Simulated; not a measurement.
## Reading a saddle point

A first-order saddle point of SiAsH7O, singlet, PBE0-D4/def2-TZVP, with one imaginary mode of 484i cm⁻¹:

Si1  (-0.365, 0.847, -0.795)
O2  (-0.794, 0.420, 0.924)
H3  (-1.164, 0.146, -1.817)
H4  (-1.032, 2.183, -0.619)
H5  (1.029, 1.198, -1.146)
H6  (-0.150, -0.423, 0.961)
As7  (0.923, -1.638, -0.372)
H8  (-0.729, 1.099, 1.617)
H9  (2.033, -1.266, 0.608)
H10  (0.249, -2.565, 0.640)
(Å)

Computed with an electronic-structure code (basis: def2-TZVPP and def2-QZVPP); correlated methods freeze the cores. Filled d shells of the heavier atoms are correlated. The def2 sets are not built for correlating such inner shells, so the correlated values are less sure here. Extrapolation: Hartree–Fock as exp(−7.88 √X), correlation as X^−2.97.

(1) Which contacts change along the imaginary mode, and what lies on either side? (A judgement: the text doesn't fix the answer.)

(2) Which side is lower, and how far does the saddle lie above each? (To be estimated.)

No T1 diagnostic of these runs exceeds 0.013.

Results:

(1) The calculation gives: The step is SiH₄O ([OH][SiH3]) + AsH₃ → SiAsH₅ ([SiH3][AsH2]) + H₂O, with the molecules in contact on both sides. Shortening one way: Si1–As7, O2–H6; lengthening the same way: Si1–O2, H6–As7.
```csv
pair,one side (Å),saddle (Å),other side (Å)
Si1–As7,4.01,2.83,2.36
O2–H6,2.89,1.06,0.96
Si1–O2,1.65,1.82,3.16
H6–As7,1.52,2.10,3.96
```

(2) By the calculation: The side with Si1–O2, H6–As7 short is lower by 0.505 eV; the saddle lies 2.033 eV above it and 1.527 eV above the other (CCSD(T) at an estimated basis limit (MP2 extrapolated from triple and quadruple zeta, plus CCSD(T) − MP2 in triple zeta); electronic energies).

Labels in which every atom is bracketed show which atoms are joined, not bond orders.

For scale, one of the runs: CCSD(T)/def2-TZVPP, 219 basis functions, launched by `dft run in.yaml --threads 4 --pin off --events-out ev --progress --plain --max-ram 9574MiB`. Time: 89 s of wall clock on 4 CPU threads of an Arm Neoverse V2; the host was shared. Peak host memory: 3.2 GiB.
